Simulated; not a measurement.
A set of 12 reactions (redistribution), with CCSD(T)/CBS values in kJ/mol:

```json
{"reaction": "`O[Si](O)(F)[SiH3]` + `N=CBO` → `N=C[Si](O)(F)[SiH3]` + `OBO`", "ΔE": "0.6"}
{"reaction": "`CO[SiH](O)[SiH](O)O` + `C=C[SiH2][SiH2]O` → `C=C[SiH2][SiH](O)O` + `CO[SiH](O)[SiH2]O`", "ΔE": "-2.7"}
{"reaction": "`O=C[NH][GeH3]` + `O[SiH2]OC(O)F` → `OC(F)[O][GeH3]` + `O=CN[SiH2]O`", "ΔE": "22.3"}
{"reaction": "`B[CH](C)[ZnH]` + `[OH][SnH]([F])[F]` → `[BH2][SnH]([OH])[F]` + `C[CH](F)[ZnH]`", "ΔE": "218.7"}
{"reaction": "`[OH][Zr]([OH])([F])[SeH]` + `[CH3][Ga]([CH3])[F]` → `[OH][Zr]([F])([F])[SeH]` + `[CH3][Ga]([CH3])[OH]`", "ΔE": "-8.3"}
{"reaction": "`CB[CH2][GaH2]` + `C=N[SiH](O)Br` → `C=N[SiH](O)[GaH2]` + `CBCBr`", "ΔE": "175.7"}
{"reaction": "`BCS[SiH](F)Cl` + `F[SiH2]C#[C][GeH3]` → `F[SiH](Cl)C#[C][GeH3]` + `BCS[SiH2]F`", "ΔE": "24.2"}
{"reaction": "`[OH][GeH2][CH2][SiH](O)F` + `O[SiH](O)[GeH3]` → `[OH][GeH2][GeH3]` + `O[SiH](O)C[SiH](O)F`", "ΔE": "-39.3"}
{"reaction": "`[F][Ge]([F])([Cl])[Br]` + `CB(Cl)[SeH]` → `[F][Ge]([F])([Cl])[SeH]` + `CB(Cl)Br`", "ΔE": "4.6"}
{"reaction": "`CBO[SiH](O)F` + `CC[SiH3]` → `CBO[SiH2]F` + `CC(O)[SiH3]`", "ΔE": "219.6"}
{"reaction": "`[OH][Sb]([F])[F]` + `C[O][Sn]([O]C)([O]C)[O]C` → `C[O][Sb]([F])[F]` + `C[O][Sn]([OH])([O]C)[O]C`", "ΔE": "-9.0"}
{"reaction": "`[BH2][Zn][OH]` + `CCCO[SiH3]` → `[OH][Zn][SiH3]` + `BOCCC`", "ΔE": "-110.1"}
```

Gas-phase electronic energies from the program, PBE0-D4/def2-TZVP geometries. CCSD(T)/CBS is the MP2 limit (def2-TZVPP, def2-QZVPP) plus CCSD(T) − MP2 in def2-TZVPP, frozen cores. This one scheme is used for every species. Functionals use def2-TZVPP. B3LYP here is the variant with VWN-RPA as its local correlation; programs differ in this. Elements past krypton have def2 core potentials. For Br, Ga, Ge, Sb, Se, Sn, Zr outer-core shells are correlated without core-valence functions, which leaves a few kJ/mol of doubt a bond. Scalar relativity is left out up to krypton. Each species was taken in one conformer, which may not be the lowest. Close contacts that the SMILES don't draw, and that count in the energies: Br···B 2.47 Å in `CBCBr`; S···B 2.11 Å in `BCS[SiH](F)Cl`.

(1) Give the mean, mean absolute and largest difference (level minus CCSD(T)/CBS, kJ/mol) for: PBE-D4, r2SCAN-D4, B3LYP-D4, ωB97X-V, ωB97M-V, PBE, r2SCAN, PBE0, CCSD/def2-TZVPP, CCSD(T)/def2-TZVPP, MP2/def2-QZVPP, SCS-MP2/def2-QZVPP, HF/CBS(def2), MP2/CBS(def2). (Best estimate.)

The largest T1 diagnostic in the set is 0.017, for `[BH2][Zn][OH]` (customary mark 0.02).

CCSD(T)/CBS is a level of theory with its own doubt, and the functionals carry their triple-zeta basis error, so these figures describe this set and don't rank the functionals.

## Answers

(1) Computed: 
```csv
level,mean,mean absolute,largest
PBE-D4,-4.8,7.4,-18.4
r2SCAN-D4,-0.9,2.6,6.2
B3LYP-D4,-3.9,4.3,-13.9
ωB97X-V,-3.3,3.6,-14.6
ωB97M-V,-1.8,2.3,-7.6
PBE,-5.3,7.0,-18.5
r2SCAN,-1.0,2.4,-5.6
PBE0,-3.4,4.2,-11.8
CCSD/def2-TZVPP,-1.4,2.9,-10.5
CCSD(T)/def2-TZVPP,-1.0,1.6,-5.8
MP2/def2-QZVPP,3.5,3.8,13.8
SCS-MP2/def2-QZVPP,1.3,2.2,7.7
HF/CBS(def2),-2.4,10.2,-45.8
MP2/CBS(def2),3.7,4.0,13.8
```

Wall times of runs on species here (5 to 21 atoms): PBE-D4/def2-TZVPP single point (48 runs), 1.1 to 9.5 s each on 2 to 4 threads, plus one NVIDIA H100 GPU for 8 of the runs; B3LYP-D4/def2-TZVPP single point (48 runs), 1.9 to 16 s each on 2 to 4 threads, plus one NVIDIA H100 GPU for 8 of the runs; wB97X-V/def2-TZVPP single point (48 runs), 2.8 to 20 s each on 2 to 4 threads, plus one NVIDIA H100 GPU for 8 of the runs; MP2/def2-QZVPP single point (42 runs), 4.3 to 35 s each on 2 to 4 threads, plus one NVIDIA H100 GPU for 12 of the runs; PBE0-D4/def2-TZVP relaxation (48 runs), 7.5 s to 2.6 min each on 2 to 4 threads, plus one NVIDIA H100 GPU for 11 of the runs; PBE0-D4/def2-TZVP vibrational analysis (25 runs), 35 s to 9 min each on 2 to 4 threads, plus one NVIDIA H100 GPU for 2 of the runs. They ran on various AMD EPYC, Arm Neoverse and Intel Xeon processors (where recorded). Some hosts and some GPUs were shared, and the program was a development build.
